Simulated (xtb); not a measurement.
xtb input (GFN2-xTB):

```bash
xtb mol.xyz --gfn 2 --ohess tight --chrg 0 --uhf 1
```
mol.xyz:
```
5

B     -1.46893786    -0.27959785     0.05291244
N     -0.29188428    -0.39341707    -0.83076708
C      0.55990479     0.15977634    -0.06298921
O     -0.44243940     0.24846505     0.94474769
H      1.64175629     0.30645400    -0.13452025
```

Output:

```
-----------------------------------------------------------
     |                   =====================                   |
     |                           x T B                           |
     |                   =====================                   |
     |                         S. Grimme                         |
     |          Mulliken Center for Theoretical Chemistry        |
     |                    University of Bonn                     |
      -----------------------------------------------------------

   xtb is free software: you can redistribute it and/or modify it under
   the terms of the GNU Lesser General Public License as published by
   the Free Software Foundation, either version 3 of the License, or
   (at your option) any later version.

   xtb is distributed in the hope that it will be useful,
   but WITHOUT ANY WARRANTY; without even the implied warranty of
   MERCHANTABILITY or FITNESS FOR A PARTICULAR PURPOSE.  See the
   GNU Lesser General Public License for more details.

   Cite this work as:
   * C. Bannwarth, E. Caldeweyher, S. Ehlert, A. Hansen, P. Pracht,
     J. Seibert, S. Spicher, S. Grimme, WIREs Comput. Mol. Sci., 2020, 11,
     e01493. DOI: 10.1002/wcms.1493

   for GFN2-xTB:
   * C. Bannwarth, S. Ehlert and S. Grimme., J. Chem. Theory Comput., 2019,
     15, 1652-1671. DOI: 10.1021/acs.jctc.8b01176
   for GFN1-xTB:
   * S. Grimme, C. Bannwarth, P. Shushkov, J. Chem. Theory Comput., 2017,
     13, 1989-2009. DOI: 10.1021/acs.jctc.7b00118
   for GFN0-xTB:
   * P. Pracht, E. Caldeweyher, S. Ehlert, S. Grimme, ChemRxiv, 2019, preprint.
     DOI: 10.26434/chemrxiv.8326202.v1
   for GFN-FF:
   * S. Spicher and S. Grimme, Angew. Chem. Int. Ed., 2020, 59, 15665-15673.
     DOI: 10.1002/anie.202004239

   for ALPB and GBSA implicit solvation:
   * S. Ehlert, M. Stahn, S. Spicher, S. Grimme, J. Chem. Theory Comput.,
     2021, 17, 4250-4261. DOI: 10.1021/acs.jctc.1c00471

   for ddCOSMO and CPCM-X implicit solvation:
   * M. Stahn, S. Ehlert, S. Grimme, J. Phys. Chem. A,
     2023, XX, XXXX-XXXX. DOI: 10.1021/acs.jpca.3c04382

   for DFT-D4:
   * E. Caldeweyher, C. Bannwarth and S. Grimme, J. Chem. Phys., 2017,
     147, 034112. DOI: 10.1063/1.4993215
   * E. Caldeweyher, S. Ehlert, A. Hansen, H. Neugebauer, S. Spicher,
     C. Bannwarth and S. Grimme, J. Chem. Phys., 2019, 150, 154122.
     DOI: 10.1063/1.5090222
   * E. Caldeweyher, J.-M. Mewes, S. Ehlert and S. Grimme, Phys. Chem. Chem. Phys.
     2020, 22, 8499-8512. DOI: 10.1039/D0CP00502A

   for sTDA-xTB:
   * S. Grimme and C. Bannwarth, J. Chem. Phys., 2016, 145, 054103.
     DOI: 10.1063/1.4959605

   in the mass-spec context:
   * V. Asgeirsson, C. Bauer and S. Grimme, Chem. Sci., 2017, 8, 4879.
[...]
          |                Geometry Summary                 |
           -------------------------------------------------

      molecular mass/u    :       53.8358128
   center of mass at/Å    :       -0.2984615      -0.0947037       0.0583490
  moments of inertia/u·Å² :        0.2011173E+02   0.3558143E+02   0.5393863E+02
rotational constants/cm⁻¹ :        0.8381992E+00   0.4737762E+00   0.3125336E+00

 * 5 selected distances

     #   Z          #   Z                                           value/Å
     1   5 B        2   7 N                                       1.4777708 (max)
     2   7 N        3   6 C                                       1.2885752
     1   5 B        4   8 O                                       1.3904950
     3   6 C        4   8 O                                       1.3822896
     3   6 C        5   1 H                                       1.0778558 (min)

 * 5 distinct bonds (by element types)

   Z      Z             #   av. dist./Å        max./Å        min./Å
   1 H    6 C           1     1.0778558     1.0778558     1.0778558
   5 B    7 N           1     1.4777708     1.4777708     1.4777708
   6 C    7 N           1     1.2885752     1.2885752     1.2885752
   5 B    8 O           1     1.3904950     1.3904950     1.3904950
   6 C    8 O           1     1.3822896     1.3822896     1.3822896

           -------------------------------------------------
          |               Frequency Printout                |
           -------------------------------------------------
 projected vibrational frequencies (cm⁻¹)
eigval :       -0.00    -0.00    -0.00    -0.00     0.00     0.00
Molecule has no symmetry elements
It seems to be the C1 point group
eigval :      491.74   710.21   718.39   853.39   929.29  1070.34
eigval :     1230.35  1528.47  3064.96
 reduced masses (amu)
   1: 12.23   2: 13.25   3: 11.23   4: 13.37   5: 14.09   6: 13.25   7:  9.89   8: 12.12
   9:  9.39  10: 12.06  11: 10.94  12:  3.37  13: 11.91  14: 12.54  15:  1.86
 IR intensities (km·mol⁻¹)
   1:  1.71   2:  0.79   3:  4.17   4:  1.67   5:  0.47   6:  0.33   7:103.36   8: 12.99
   9: 11.22  10: 17.76  11: 24.67  12: 22.89  13:150.76  14:137.52  15:  0.67
 Raman intensities (Ä⁴*amu⁻¹)
   1:  0.00   2:  0.00   3:  0.00   4:  0.00   5:  0.00   6:  0.00   7:  0.00   8:  0.00
   9:  0.00  10:  0.00  11:  0.00  12:  0.00  13:  0.00  14:  0.00  15:  0.00
 output can be read by thermo (or use thermo option).
 writing <g98.out> molden fake output.
 recommended (thermochemical) frequency scaling factor: 1.0
           -------------------------------------------------
          |             Thermodynamic Functions             |
           -------------------------------------------------

c1  symmetry found (for desy threshold:  0.10E+00) used in thermo

          ...................................................
          :                      SETUP                      :
          :.................................................:
          :  # frequencies                           9      :
          :  # imaginary freq.                       0      :
          :  linear?                             false      :
          :  only rotor calc.                    false      :
          :  symmetry                               c1      :
          :  rotational number                       1      :
          :  scaling factor                  1.0000000      :
          :  rotor cutoff                   50.0000000 cm⁻¹ :
          :  imag. cutoff                  -20.0000000 cm⁻¹ :
          :.................................................:

    mode    ω/cm⁻¹     T·S(HO)/kcal·mol⁻¹    T·S(FR)/kcal·mol⁻¹   T·S(vib)
   ------------------------------------------------------------------------
   ------------------------------------------------------------------------

   temp. (K)  partition function   enthalpy   heat capacity  entropy
                                   cal/mol     cal/K/mol   cal/K/mol   J/K/mol
 298.15  VIB   1.22                  379.184      4.461      1.668
         ROT  0.150E+05              888.752      2.981     22.091
         INT  0.183E+05             1267.937      7.442     23.759
         TR   0.382E+27             1481.254      4.968     37.855
         TOT                        2749.1906    12.4099    61.6141   257.7934

       T/K    H(0)-H(T)+PV         H(T)/Eh          T*S/Eh         G(T)/Eh
   ------------------------------------------------------------------------
    298.15    0.438111E-02    0.285232E-01    0.292748E-01   -0.751664E-03
   ------------------------------------------------------------------------

         :::::::::::::::::::::::::::::::::::::::::::::::::::::
         ::                  THERMODYNAMIC                  ::
         :::::::::::::::::::::::::::::::::::::::::::::::::::::
         :: total free energy         -10.745581689395 Eh   ::
         ::.................................................::
         :: total energy              -10.744830025035 Eh   ::
         :: zero point energy           0.024142070650 Eh   ::
         :: G(RRHO) w/o ZPVE           -0.024893735011 Eh   ::
         :: G(RRHO) contrib.           -0.000751664361 Eh   ::
         :::::::::::::::::::::::::::::::::::::::::::::::::::::

optimized geometry written to: xtbopt.xyz

           -------------------------------------------------
          | TOTAL ENERGY              -10.744830025035 Eh   |
          | TOTAL ENTHALPY            -10.716306840314 Eh   |
          | TOTAL FREE ENERGY         -10.745581689395 Eh   |
          | GRADIENT NORM               0.000290615492 Eh/α |
          | HOMO-LUMO GAP               2.089353539163 eV   |
           -------------------------------------------------

------------------------------------------------------------------------
Note: The following floating-point exceptions are signalling: IEEE_DENORMAL
normal termination of xtb
------------------------------------------------------------------------
 total:
 SCF:
 ANC optimizer:
 analytical hessian:
```
